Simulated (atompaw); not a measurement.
**Pseudopotential generation for Pu: PAW (atompaw), PBE, scalar-relativistic.**

The input file (atompaw 4.2.0.5):

```
Pu 94
GGA-PBE scalarrelativistic loggrid 2001 logderivrange -6 5 276
7 7 6 5 0 0
7 0 1
7 1 0
6 2 0
5 3 6
0 0 0
c
c
c
c
c
v
v
c
c
c
c
v
v
c
c
c
v
c
v
3
3.00 2.90 2.50 1.75
n
n
y
2.75
n
y
1.55
n
modrrkj vanderbiltortho sinc
bessel
1.75
2.55
3.00
2.65
3.00
3.00
1.90
3.00
PWSCFOUT
UPFDX 0.0125d0 UPFXMIN -7.d0 UPFZMESH 94.d0
END
```

Command:

```bash
atompaw < Pu.input > Pu.log
```

Output (summary file):

```
Completed calculations for Pu (AE)

 Exchange-correlation type: GGA, Perdew-Burke-Ernzerhof

 Radial integration grid is logarithmic
 r0 =   7.3908065E-05 h =   6.9473581E-03   n =      2001 rmax =   8.0000000E+01

 Scalar relativistic calculation

 AEatom converged in  45 iterations
   nz     =  94.00
   delta  =       4.887848576338E-16

 All Electron Orbital energies:
  n  l      occupancy      energy
  1  0      2.0000000E+00 -8.9974544E+03
  2  0      2.0000000E+00 -1.6964466E+03
  3  0      2.0000000E+00 -4.3153388E+02
  4  0      2.0000000E+00 -1.1159260E+02
  5  0      2.0000000E+00 -2.5243096E+01
  6  0      2.0000000E+00 -4.0586452E+00
  7  0      1.0000000E+00 -6.5610378E-01
  2  1      6.0000000E+00 -1.3972286E+03
  3  1      6.0000000E+00 -3.4897195E+02
  4  1      6.0000000E+00 -8.4668235E+01
  5  1      6.0000000E+00 -1.6838655E+01
  6  1      6.0000000E+00 -2.1016347E+00
  7  1      0.0000000E+00 -3.7249713E-01
  3  2      1.0000000E+01 -2.8006103E+02
  4  2      1.0000000E+01 -5.8498747E+01
  5  2      1.0000000E+01 -8.2383316E+00
  6  2      0.0000000E+00 -5.0010245E-01
  4  3      1.4000000E+01 -3.1057727E+01
  5  3      6.0000000E+00 -5.9618342E-01

 Total energy
   Total                    :   -59141.63694513274822

 ---
 Completed calculations for Pu (SC)

 Exchange-correlation type: GGA, Perdew-Burke-Ernzerhof

 Radial integration grid is logarithmic
 r0 =   7.3908065E-05 h =   6.9473581E-03   n =      2001 rmax =   8.0000000E+01

 Scalar relativistic calculation

 SCatom converged in   3 iterations
   nz     =  94.00
   delta  =       8.226397068457E-17

 Valence Electron Orbital energies:
  n  l      occupancy      energy
   6  0      2.0000000E+00 -4.0586453E+00
   7  0      1.0000000E+00 -6.5610378E-01
   6  1      6.0000000E+00 -2.1016347E+00
   7  1      0.0000000E+00 -3.7249713E-01
   6  2      0.0000000E+00 -5.0010245E-01
   5  3      6.0000000E+00 -5.9618342E-01

 Total energy
   Total                    :   -59141.63694513745577
   Valence                  :    -1099.04305420322453

 PAW parameters:
       lmax =            3
         rc =    3.0127401460094938
        irc =         1529
   rc_shape =    2.9098814880982644
    rc_vloc =    2.5148517245043078
    rc_core =    1.7523161669382674
   Vloc: truncated form - Vps(r)=A.sin(qr)/r for r<rc
   Projector type: modified RKKJ projectors + Vanderbilt ortho.
   Sinc^2 compensation charge shape zeroed at   2.9099E+00

 Number of basis functions     8
 No.   n  nodes  l      Energy         Cp coeff         Occ
  1    6    5    0   -0.4058645E+01 -0.8668020E+00  0.2000000E+01
  2    7    6    0   -0.6561038E+00 -0.8271944E+02  0.1000000E+01
  3    6    4    1   -0.2101635E+01  0.3479752E+01  0.6000000E+01
  4    7    5    1   -0.3724971E+00  0.4155687E+02  0.0000000E+00
  5    6    3    2   -0.5001024E+00  0.1269412E+02  0.0000000E+00
  6  999    4    2    0.2750000E+01  0.6612437E+01  0.0000000E+00
  7    5    1    3   -0.5961834E+00  0.1193876E+01  0.6000000E+01
  8  999    2    3    0.1550000E+01  0.6744458E+00  0.0000000E+00

 Eigenvalues of overlap operator (in the basis of projectors):
    1        3.91935218E-01
    2        1.10589984E+00
    3        1.71787999E+00
    4        2.58484510E+00
    5        2.92481024E+00
    6        1.61042778E+01
    7        2.45241152E+01
    8        3.69208248E+01

 Orbital leakage outside PAW augmentation regions
   orb  is_core?  %out_of_sphere
   1 0    T           0.00
   2 0    T           0.00
   3 0    T           0.00
   4 0    T           0.00
   5 0    T           0.00
   6 0    F           0.38
   7 0    F          72.38
   2 1    T           0.00
   3 1    T           0.00
   4 1    T          -0.00
   5 1    T           0.00
   6 1    F           3.72
   7 1    F          92.57
   3 2    T           0.00
   4 2    T          -0.00
   5 2    T           0.00
   6 2    F          44.95
   4 3    T           0.00
   5 3    F           3.77

 Summary of PAW energies
   Total valence energy     :  -1099.04305393448703
   Smooth energy            :     26.84977892480179
   One center               :  -1125.89283285928877
   Smooth kinetic           :     32.14356734632028
   Vloc energy              :      4.90301204717164
   Smooth exch-corr         :    -12.96331489717983
   One-center xc            :   -968.48571795752355
```

The run took about 16 s on one core of a shared server CPU.
